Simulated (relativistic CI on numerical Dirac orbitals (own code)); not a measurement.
# Charge states of radon

Calculated at this level of theory: Dirac-Coulomb-Breit CI, orbitals from a KLI potential per configuration, model QED (radiative potential, 1s self-energy scaled to tabulated hydrogen-like ionisation energies), valence Slater integrals scaled by 0.9 (own radial code, finite nucleus).

Each species is treated in one configuration, given outside its closed core. Radial values are for the open shell of highest l, unscaled and averaged over j; ζ includes the Breit term. Labels give the leading LS character, summed over repeated terms.

```
  Ion  Configuration  Its lowest level  LS weight (%)   ζ (cm⁻¹)    g_J  g√(J(J+1))  Next level    E (cm⁻¹)
Rn⁷²⁺         3s²3p²                 ?              ?          ?      ?           ?           ?           ?
Rn⁷³⁺          3s²3p            ²P°1/2            100  4.064e+06  0.639        0.55      ²P°3/2  6.0998e+06
Rn⁷⁴⁺            3s²               ¹S0            100                          0.00                        
Rn⁷⁵⁺             3s             ²S1/2            100             1.974        1.71                        
Rn⁷⁶⁺         2s²2p⁶               ¹S0            100                          0.00                        
Rn⁷⁷⁺         2s²2p⁵            ²P°3/2            100  1.515e+07  1.285        2.49      ²P°1/2  2.2731e+07
Rn⁷⁸⁺         2s²2p⁴               ³P2             67  1.533e+07  1.288        3.16         ¹S0      583910
Rn⁷⁹⁺         2s²2p³   J = 3/2 (mixed)             49  1.552e+07  1.291        2.50      ⁴S°3/2  2.2892e+07
Rn⁸⁰⁺         2s²2p²               ³P0             68  1.571e+07               0.00         ³P1  2.3181e+07
Rn⁸¹⁺          2s²2p            ²P°1/2            100   1.59e+07  0.594        0.51      ²P°3/2  2.3854e+07
Rn⁸²⁺            2s²               ¹S0            100                          0.00                        
Rn⁸³⁺             2s             ²S1/2            100             1.929        1.67                        
Rn⁸⁴⁺            1s²               ¹S0            100                          0.00
```

(1) Fill in the row of Rn⁷²⁺.

## Answers

(1) Its lowest level ³P0; LS weight (%) 68; ζ (cm⁻¹) 4.026e+06; g√(J(J+1)) 0.00; Next level ³P1; E (cm⁻¹) 5.9192e+06.

Timing: 13 timed runs behind this needed 0.04 to 0.05 s of wall time each (median 0.04 s), on one thread (processor not recorded).
